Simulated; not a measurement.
Reactions of H8OSi3 (`O[SiH2][SiH2][SiH3]`).

Isolated molecules relaxed with PBE0-D4/def2-TZVP; ΔE leaves out vibrations. CCSD(T)/CBS is the MP2 limit (def2-TZVPP, def2-QZVPP) plus CCSD(T) − MP2 in def2-TZVPP, frozen cores. This one scheme is used for every species, atoms too. For atomizations the MP2-based limit and the directly extrapolated one differ by several kJ/mol either way, and by 10 to 25 for some Ge, Se and Sn compounds, so smaller differences from it don't rank the levels. Functionals use def2-TZVPP. Open shells (•) are unrestricted, without spin–orbit coupling. Spin–orbit coupling would lower the free atoms: a little for O, Si. Elements past krypton have def2 core potentials. For Ge, Sn outer-core shells are correlated without core-valence functions, so the limit isn't a true one: a few kJ/mol of doubt a bond, and 10 to 20 or more in all where bonds break to atoms. Scalar relativity is left out up to krypton. One conformer a species, not always the lowest.

| reaction | CCSD/CBS(def2) (kJ/mol) | B2PLYP (kJ/mol) |
| --- | --- | --- |
| `O[SiH2][SiH2][SiH3]` + `[CH3][SnH]([OH])[Cl]` → `[CH3][SnH]([Cl])[O][SiH3]` + `O[SiH2][SiH3]` | -100 | -99 |
| `O[SiH2][SiH2][SiH3]` + `O[SiH]` → `[SiH]O[SiH3]` + `O[SiH2][SiH3]` | -89 | -91 |
| `O[SiH2][SiH2][SiH3]` + `C[NH][GeH3]` → `C[N]([GeH3])[SiH2]O` + disilane | -82 | -81 |
| `O[SiH2][SiH2][SiH3]` → 8 H• + O• + 3 Si• | 3674 | 3638 |
| `O[SiH2][SiH2][SiH3]` + `OBCl` → `[SiH3][SiH2]OBCl` + silanol | -78 | -79 |
| `O[SiH2][SiH2][SiH3]` + CH₃SH → `CS[SiH2]O` + disilane | -72 | -73 |
| `O[SiH2][SiH2][SiH3]` + `N[SiH2][Si](N)(Cl)Cl` → `O[SiH2][SiH2][SiH2]Cl` + `N[SiH2][SiH](N)Cl` | 13 | 13 |
| `O[SiH2][SiH2][SiH3]` + `C=CCC(F)S` → `O[SiH2][SiH]([SiH3])S` + `C=CCCF` | -104 | -102 |
| `O[SiH2][SiH2][SiH3]` + `CCOBO` → `OBO[SiH2][SiH3]` + `CC[SiH2]O` | -160 | -156 |
| `O[SiH2][SiH2][SiH3]` + `C=CC(=S)OC` → `COC([SiH3])=S` + `C=C[SiH2][SiH2]O` | 45 | 46 |

(1) Give the CCSD(T)/CBS values in the same order. (Estimate.)

Largest T1 diagnostic: 0.017, for `COC([SiH3])=S`.

## Answers

(1) The calculation gave: -96, -85, -82, 3710, -74, -72, 14, -102, -157, 45 kJ/mol.

Wall-clock times of runs on species here (4 to 14 atoms): PBE0-D4/def2-TZVPP single point (26 runs), 0.3 to 6.5 s each on 2 to 4 threads, plus one NVIDIA H100 GPU for 4 of the runs; PBE0-D4/def2-TZVP vibrational analysis (18 runs), 6 s to 3.4 min each on 2 to 4 threads, plus one NVIDIA H100 GPU for one of the runs. They ran on various AMD EPYC, Arm Neoverse and Intel Xeon processors (where recorded). Some hosts and some GPUs were shared, so the times are rough. The program was a development build.
